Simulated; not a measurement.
singlet oxygen (O2), run as a closed-shell singlet, geometry from GFN2-xTB. Both π* electrons are paired in one orbital, which describes the true open-shell character of singlet oxygen poorly and puts its energy too high. The ground state of O2 is a triplet.

The program was given this input:
Input:
```yaml
crystal:
  periodic: [false, false, false]
  atoms:
    - {symbol: O, position_ang: [-0.00000000, -0.00000000, -0.60495136]}
    - {symbol: O, position_ang: [0.00000000, 0.00000000, 0.60495136]}
basis:
  gaussian:
    orbitals: def2-TZVPP
hamiltonian:
  xc: b3lyp
```

What does this run give for the number of basis functions, total energy?


| Property | Value |
|---|---|
| number of basis functions | 62 |
| total energy | -150.3281 Eh |
